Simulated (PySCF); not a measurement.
## Spin-orbit coupling and the third ionisation energy along the 6p block

Two-component X2C-1e calculated with PySCF 2.14: MP2 on generalised Hartree-Fock spinors (GMP2), with spin-orbit coupling off and on (screened by Boettger's factors); no Breit or QED terms. Values in eV; the references (NIST) lie between the lowest levels. Elements whose determinants are no pure J levels are left out.

| element | configurations | spin-free | with spin-orbit | shift | reference |
| --- | --- | --- | --- | --- | --- |
| Tl (x2c-SVPall-2c, [Kr] 4d10 4f14 frozen) | [Xe] 4f14 5d10 6s1 → [Xe] 4f14 5d10 | 29.485 | 29.515 | 0.030 | 29.852 |
| Pb (x2c-SVPall-2c, [Kr] 4d10 4f14 frozen) | [Xe] 4f14 5d10 6s2 → [Xe] 4f14 5d10 6s1 | 31.541 | 31.578 | 0.037 | 31.937 |
| Bi (x2c-SVPall-2c, [Kr] 4d10 4f14 frozen) | [Xe] 4f14 5d10 6s2 6p1 → [Xe] 4f14 5d10 6s2 | 23.103 | 24.942 | 1.839 | 25.571 |
| Po (x2c-SVPall-2c, [Kr] 4d10 4f14 frozen) | [Xe] 4f14 5d10 6s2 6p2 → [Xe] 4f14 5d10 6s2 6p1 | 25.745 | 26.775 | 1.030 | 27.3 ± 0.7 (s) |
| At (x2c-SVPall-2c, [Kr] 4d10 4f14 frozen) | [Xe] 4f14 5d10 6s2 6p3 → [Xe] 4f14 5d10 6s2 6p2 | 28.425 | 26.090 | -2.336 | 26.58 ± 0.05 (s) |

The largest shift is at At, -2.336 eV, where spin-orbit coupling lowers the species with fewer electrons by more than the one with more (starting occupations 6p1/2^2 6p3/2^1 and 6p1/2^2).

What remains against the references is mostly the basis and correlation beyond MP2. References marked (s) are semi-empirical, (t) theoretical.
